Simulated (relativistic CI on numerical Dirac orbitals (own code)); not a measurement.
**Level scheme of Sg⁴⁴⁺**

Computed by Dirac-Coulomb-Breit CI, KLI orbitals optimised for each configuration, model QED (radiative potential, 1s self-energy scaled to tabulated hydrogen-like ionisation energies), unscaled Slater integrals (own radial code, finite nucleus).

CI space (outside the closed core [Kr]): 4d10 4f14 5s2, 4d10 4f14 5s 5p, 4d10 4f14 5s 5d, 4d10 4f14 5s 5f, 4d10 4f14 5s 5g, 4d10 4f14 5p 5d, 4d10 4f13 5s2 5p, 4d10 4f14 5s 6s, 4d10 4f13 5s2 5d, 4d10 4f14 5p 5g, 4d10 4f14 5d 5f, 4d10 4f14 5s 6p, 4d10 4f13 5s2 5f, 4d10 4f14 5s 6d, 4d9 4f14 5s2 5p, 4d10 4f13 5s2 6s, 4d10 4f14 5s 6f, 4d10 4f14 5p2, 4d10 4f13 5p3, 4d10 4f14 5d2, 4d10 4f13 5p 5d2, 4d10 4f14 5f2, 4d10 4f13 5p 5f2, 4d10 4f14 5p 5f, 4d10 4f13 5p2 5f, 4d10 4f14 5g2, 4d10 4f13 5p 5g2, 4d10 4f14 5d 5g, 4d10 4f13 5p 5d 5g. Double excitations out of closed p, d and f shells are left out; levels of such configurations are missing from the list, as are those of other unlisted configurations, and high levels can miss mixing partners. These lack a partner that the ground configuration has and come out too high: 4d10 4f13 5s2 5d, 4d9 4f14 5s2 5p, 4d10 4f13 5s2 6s, 4d10 4f13 5s2 5f.

```tsv
No.	Configuration	Term	J	E (10³ cm⁻¹)	%	Landé g	Lifetime (s)	jj configuration (%)
1	4d10 4f14 5s2	1S	0	0.0	100			closed (100)
2	4d10 4f14 5s 5p	3P°	0	717.0	100			5s 5p1/2 (100)
3	4d10 4f14 5s 5p	3P°	1	773.8	71	1.349	2.87e-11	5s 5p1/2 (100)
4	4d10 4f14 5p2	3P	0	1612.0	68		5.52e-12	5p1/2^2 (100)
5	4d10 4f14 5s 5p	3P°	2	2258.2	100	1.496	2.41e-08	5s 5p3/2 (100)
6	4d10 4f14 5s 5p	1P°	1	2363.7	71	1.141	3.69e-13	5s 5p3/2 (100)
7	4d10 4f14 5p2	3P	1	3098.2	100	1.497	4.85e-13	5p1/2 5p3/2 (100)
8	4d10 4f14 5p2	1D	2	3110.4	64	1.160	7.38e-13	5p1/2 5p3/2 (97)
9	4d10 4f13 5s2 5p	3D	3	3309.8	56	1.199	1.74e-08	4f7/2^7 5p1/2 (100)
10	4d10 4f13 5s2 5p	3G	4	3314.8	42	1.074	2.24e-03	4f7/2^7 5p1/2 (100)
11	4d10 4f14 5s 5d	3D	1	3511.8	100	0.495	2.96e-13	5s 5d3/2 (100)
12	4d10 4f13 5s2 5p	3G	3	3528.4	74	0.815	1.44e-07	4f5/2^5 4f7/2^8 5p1/2 (100)
13	4d10 4f14 5s 5d	3D	2	3531.0	42	1.024	4.39e-13	5s 5d3/2 (58)
14	4d10 4f14 5s 5d	3D	2	3550.9	30	0.980	6.53e-13	4f5/2^5 4f7/2^8 5p1/2 (60)
15	4d10 4f14 5s 5d	3D	3	3783.3	100	1.329	1.27e-12	5s 5d5/2 (100)
16	4d10 4f14 5s 5d	1D	2	3832.4	70	1.051	1.09e-12	5s 5d5/2 (96)
17	4d10 4f14 5p 5d	3F°	2	4278.3	75	0.757	8.15e-12	5p1/2 5d3/2 (100)
18	4d10 4f14 5p 5d	3D°	1	4386.7	52	0.825	2.28e-13	5p1/2 5d3/2 (100)
19	4d10 4f14 5p 5d	3P°	2	4609.0	48	1.283	1.18e-12	5p1/2 5d5/2 (100)
20	4d10 4f14 5p 5d	3F°	3	4612.5	49	1.108	1.51e-12	5p1/2 5d5/2 (99)
21	4d10 4f14 5p2	3P	2	4647.6	64	1.319	2.52e-13	5p3/2^2 (99)
22	4d10 4f14 5p2	1S	0	4703.6	68		2.74e-13	5p3/2^2 (100)
23	4d10 4f13 5s2 5p	3G	5	4850.2	100	1.193	2.37e-08	4f7/2^7 5p3/2 (100)
24	4d10 4f13 5s2 5p	1D	2	4856.3	54	1.053	1.43e-09	4f7/2^7 5p3/2 (99)
25	4d10 4f13 5s2 5p	1F	3	4868.9	43	1.133	7.62e-09	4f7/2^7 5p3/2 (100)
26	4d10 4f13 5s2 5p	3F	4	4883.0	71	1.174	2.27e-08	4f7/2^7 5p3/2 (100)
27	4d10 4f13 5s2 5p	3D	1	5056.9	100	0.488	2.50e-09	4f5/2^5 4f7/2^8 5p3/2 (100)
28	4d10 4f13 5s2 5p	3G	4	5076.6	53	1.030	2.34e-08	4f5/2^5 4f7/2^8 5p3/2 (100)
29	4d10 4f13 5s2 5p	3F	2	5088.3	54	0.869	3.61e-09	4f5/2^5 4f7/2^8 5p3/2 (99)
30	4d10 4f13 5s2 5p	3F	3	5099.8	49	0.988	2.06e-08	4f5/2^5 4f7/2^8 5p3/2 (100)
31	4d10 4f14 5s 5f	3F°	2	5287.3	100	0.664	7.21e-13	5s 5f5/2 (100)
32	4d10 4f14 5s 5f	3F°	3	5288.8	69	1.054	9.26e-13	5s 5f5/2 (97)
33	4d10 4f14 5s 5f	3F°	4	5356.0	100	1.247	1.15e-12	5s 5f7/2 (100)
34	4d10 4f14 5s 5f	1F°	3	5383.6	68	1.025	9.92e-13	5s 5f7/2 (96)
35	4d10 4f14 5p 5d	3D°	2	5855.4	51	1.038	1.95e-13	5p3/2 5d3/2 (99)
36	4d10 4f14 5p 5d	3P°	0	5873.1	100		2.02e-13	5p3/2 5d3/2 (100)
37	4d10 4f14 5p 5d	3P°	1	5884.3	60	1.111	1.98e-13	5p3/2 5d3/2 (99)
38	4d10 4f14 5p 5d	3F°	3	5894.8	48	1.098	1.85e-13	5p3/2 5d3/2 (94)
39	4d10 4f14 5p 5f	3G	3	6056.8	73	0.820	7.82e-13	5p1/2 5f5/2 (99)
40	4d10 4f14 5p 5d	3F°	4	6077.6	100	1.246	4.93e-13	5p3/2 5d5/2 (100)
41	4d10 4f13 5s2 5d	3P°	2	6097.8	62	1.341	3.36e-13	4f7/2^7 5d3/2 (98)
42	4d10 4f14 5p 5f	3F	2	6100.0	46	0.879	8.05e-13	5p1/2 5f5/2 (99)
43	4d10 4f14 5p 5d	3P°	2	6119.9	46	1.238	4.06e-13	5p3/2 5d5/2 (99)
44	4d10 4f13 5s2 5d	3H°	5	6122.2	50	1.030	2.89e-13	4f7/2^7 5d3/2 (100)
45	4d10 4f13 5s2 5d	3F°	3	6135.1	43	1.143	3.04e-13	4f7/2^7 5d3/2 (100)
```

Energies count from the lowest computed level; ° marks odd parity; lifetimes are radiative, by E1, M1, E2, M2, E3 decay to levels of this space only; some are left blank where a channel outside the calculation adds to the decay or the decay crosses a small, uncertain gap. Filled j subshells are mostly left out of the jj labels.

The mean weight of the leading LS term, summed over parents, in these 45 levels is 68 %, and that of the leading jj configuration (from the same eigenvectors) 97 %, so jj coupling describes them better and the LS labels are nominal.

At this charge energies of transitions that change n are usually good to better than 1 %, and those within a shell (Δn = 0) to a few per cent.

LS names give the leading component of a level, which can be under half, so a name can repeat, a term be missing and a line seem to break the LS rules.

Run time: the run behind this took 8.2 s on one thread of Arm Neoverse V1. The host was shared with other jobs.
